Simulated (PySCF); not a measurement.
Match the calculated data to a structure.

All candidates are C7H8O.

| technique | computed result |
| --- | --- |
| UV, first state | lowest singlet excitation: 3.75 eV (330 nm, f = 0.000) [TDDFT PBE0/def2-SVPD] |
| Polarisability | 94.3 au [PBE0/def2-SVPD] |
| Dipole | 3.81 D [PBE0/def2-SVPD] |
| UV, strongest line | among the 8 lowest singlet transitions: S3 at 4.84 eV (256 nm, f = 0.425) [TDDFT PBE0/def2-SVPD] |
| Triplet | lowest triplet excitation (Tamm–Dancoff): 3.02 eV [TDA PBE0/def2-SVPD] |
| Rotational structure | rotational constants A, B, C: 4.899, 0.914, 0.778 GHz [GFN2-xTB] |

Gas-phase values; electronic properties from PySCF, density fitting. Levels stand in brackets. Geometry: GFN2-xTB; no solvent, vibrations or thermal averaging.

Question: Which candidate is it?
A. `O=CC#CC1CCC1`
B. `C=CC1=C(C)CC1=O`
C. `C=C(C)C#CC(C)=O`

Answer: C. It is `C=C(C)C#CC(C)=O`. Numbering: `[CH2:1]=[C:2]([CH3:3])[C:4]#[C:5][C:6]([CH3:7])=[O:8]`. Its formula, C7H8O, gives 4 degrees of unsaturation: 0 rings and 4 π bonds in the structure found. S1 is mainly HOMO−1→LUMO (weight 0.93); the largest Löwdin shares of the orbital it empties are 0.67 on the ketone oxygen, 0.10 on the ketone carbonyl carbon, 0.09 on the methyl carbon next to a carbonyl and 0.08 on an alkyne carbon, of the orbital it fills 0.18 on the ketone oxygen, 0.17 on the terminal =CH2 carbon, 0.17 on the ketone carbonyl carbon and 0.14 on an alkyne carbon. The optimised geometry has point group Cs and is an asymmetric top.

The others, at the same levels:
- `C=CC1=C(C)CC1=O` fails: its computed lowest singlet excitation is 3.97 eV (312 nm, f = 0.000) (against 3.75 eV), static isotropic polarisability is 89.4 au (against 94.3 au) and rotational constant A is 2.768 GHz (against 4.899 GHz).
- `O=CC#CC1CCC1` fails: its computed static isotropic polarisability is 86.3 au (against 94.3 au), rotational constant A is 6.416 GHz (against 4.899 GHz) and smallest rotational constant is 0.830 GHz (against 0.778 GHz).

Each candidate is one conformer, not necessarily the lowest. Dipoles, sizes and rotational constants follow the conformer. The torsions of the flexible species, by atom-mapped SMILES:
- `[CH2:1]=[CH:2][C:3]1=[C:4]([CH3:5])[CH2:6][C:7]1=[O:8]`: C1–C2–C3–C4 -178°

Timing: 3 timed runs behind this (TDDFT PBE0/def2-SVPD; inputs of 16 atoms) took 22 to 51 s of wall time each, on one thread of various AMD EPYC, Arm Neoverse and Intel Xeon processors. The hosts were shared with other jobs.
